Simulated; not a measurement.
Relaxation path of CsF (multiplicity 3). Level of theory: PBE0/def2-TZVP with def2 ECPs, unrestricted.

```xyz
2

Cs    -0.6105    -0.5193    -0.8184
F      0.6105     0.5193     0.8184
```
Charge 0, spin multiplicity 3.

Energy above the end point at the optimiser's evaluations (trial steps that it rejected included):

```
evaluation | kcal/mol
        1 | ############################## 12.89
        2 | ################ 6.74
        3 | ######### 3.71
        4 | #### 1.73
        5 | ## 0.87
        6 |  0.17
        7 |  0.05
        8 |  0.02
        9 |  0.00
       10 |  0.00
       11 |  0.00
       12 |  0.00
```

Distances along the way (Å):

| evaluation | Cs1–F2 |
|---|---|
| 1 | 2.29 |
| 3 | 2.83 |
| 5 | 3.20 |
| 7 | 3.87 |
| 9 | 4.19 |
| 12 | 4.37 |

Outcome: it ends as separated Cs + F (closest contact Cs1···F2 4.4 Å); minimum (C∞v). Spin–orbit coupling is left out, which matters for heavy atoms. Which piece holds the spin is not read from the run. At this level the state lies 113.7 kcal/mol above the end found at multiplicity 1. <S²> = 2.00.
